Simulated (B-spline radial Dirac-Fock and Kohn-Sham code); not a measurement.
## Scattering functions of Po⁶¹⁺

System: Po⁶¹⁺, 1s2 2s2 2p6 3s2 3p6 3d5.

The computed values come from a radial atomic solver: configuration-average Dirac-Fock orbitals. f₀ is the Fourier transform of the spherical electron density, S the Waller-Hartree incoherent function, and s = sin θ/λ.

| s (Å⁻¹) | f₀ | S |
| --- | --- | --- |
| 0 | 23.000 | 0.000 |
| 0.05 | 22.993 | 0.007 |
| 0.1 | 22.971 | 0.027 |
| 0.15 | 22.934 | 0.061 |
| 0.2 | 22.883 | 0.109 |
| 0.25 | 22.818 | 0.170 |
| 0.3 | 22.738 | 0.243 |
| 0.35 | 22.644 | 0.330 |
| 0.4 | 22.537 | 0.429 |
| 0.45 | 22.417 | 0.540 |
| 0.5 | 22.283 | 0.663 |
| 0.6 | 21.977 | 0.942 |
| 0.7 | 21.624 | 1.263 |
| 0.8 | 21.226 | 1.621 |
| 0.9 | 20.789 | 2.011 |
| 1 | 20.315 | 2.430 |
| 1.1 | 19.810 | 2.872 |
| 1.2 | 19.278 | 3.333 |
| 1.4 | 18.152 | 4.292 |
| 1.6 | 16.975 | 5.276 |
| 1.8 | 15.782 | 6.256 |
| 2 | 14.604 | 7.210 |
| 2.5 | 11.891 | 9.395 |
| 3 | 9.688 | 11.233 |
| 3.5 | 8.055 | 12.737 |
| 4 | 6.913 | 13.968 |
| 5 | 5.568 | 15.859 |
| 6 | 4.749 | 17.272 |

f₀ starts at the number of electrons, 23, and has fallen to half at s ≈ 2.59 Å⁻¹. The sum of ⟨r²⟩ over the electrons is 0.3982 bohr².
